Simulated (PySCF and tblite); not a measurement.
3-fluoropyridine, C5H4FN, numbered as in [F:1][c:2]1[cH:3][cH:4][cH:5][n:6][cH:7]1.

GFN2-xTB molecular dynamics (tblite; Langevin, friction 0.005 fs⁻¹, 1.5 fs steps, hydrogen mass 4 u): 400 + 8000 steps at each temperature, started from the lowest conformer, nuclei classical.

GIAO shieldings at KT2/pcSseg-1 (PySCF) on 7 frames a temperature; like atoms are averaged, and of two unlike H on one atom a is the less shielded at the minimum.

How far do thermal motions move the shieldings from their values at the minimum?


| signal | σ at minimum (ppm) | Δσ, 200 K | Δσ, 400 K | Δσ, 600 K |
| --- | --- | --- | --- | --- |
| F1 | 283.2 | -7.4 ± 1.5 | -3.3 ± 4.5 | -20.9 ± 10.8 |
| C2 | 24.7 | -1.5 ± 1.5 | 1.8 ± 3.3 | -4.2 ± 2.6 |
| C3 | 68.2 | 1.7 ± 2.2 | -2.8 ± 3.4 | -1.3 ± 2.5 |
| C4 | 66.1 | -0.5 ± 1.7 | -1.8 ± 1.9 | -5.6 ± 2.6 |
| C5 | 46.2 | -0.9 ± 2.1 | -2.3 ± 2.1 | 1.4 ± 1.8 |
| N6 | -72.9 | -5.0 ± 4.1 | -7.0 ± 7.2 | -11.7 ± 6.2 |
| C7 | 52.4 | -1.0 ± 1.7 | -1.7 ± 3.0 | -4.2 ± 2.0 |
| H3 | 24.35 | -0.11 ± 0.17 | -0.03 ± 0.30 | -0.66 ± 0.27 |
| H4 | 24.51 | -0.13 ± 0.14 | -0.16 ± 0.22 | -0.35 ± 0.10 |
| H5 | 23.21 | -0.02 ± 0.30 | -0.19 ± 0.17 | 0.02 ± 0.14 |
| H7 | 23.08 | -0.11 ± 0.18 | -0.06 ± 0.09 | -0.84 ± 0.27 |

Errors are standard errors over frames. Zero-point motion is missing, and a reference compound would move too.

What do the single frames at 400 K give for C2?


```tsv
t (fs)	V above the minimum, tight binding (kcal/mol)	E above it, DFT (kcal/mol)	torsions (°)	σ (ppm)
1456	13.1	14.5	none	10.0
3171	11.2	12.0	none	27.9
4886	12.1	13.3	none	26.4
6600	8.2	7.4	none	27.9
8314	8.7	7.6	none	31.4
10029	12.1	13.9	none	38.4
11744	11.1	11.9	none	23.4
```

And the couplings at B3LYP/pcseg-1 with pcJ-1 on F, H?


```
 pair  bonds  minimum (Hz)       200 K      400 K       600 K
F1,H3      3           8.9   9.2 ± 1.4  8.3 ± 1.7   9.6 ± 3.3
F1,H7      3          -0.7  -1.0 ± 1.0  3.8 ± 2.1   0.4 ± 2.6
H3,H4      3           9.3  10.1 ± 0.3  9.0 ± 0.6  10.0 ± 0.8
H4,H5      3           5.2   5.6 ± 0.5  4.7 ± 0.4   5.0 ± 0.7
```

Computed couplings to fluorine can be off by tens of per cent at such levels.

Changes within two standard errors are not significant.

The study took 10 min on 1 thread of AMD EPYC 9B14, shared host (rough), peak memory 0.83 GiB, launched as `OMP_NUM_THREADS=1 python ens_run.py task.json out`.
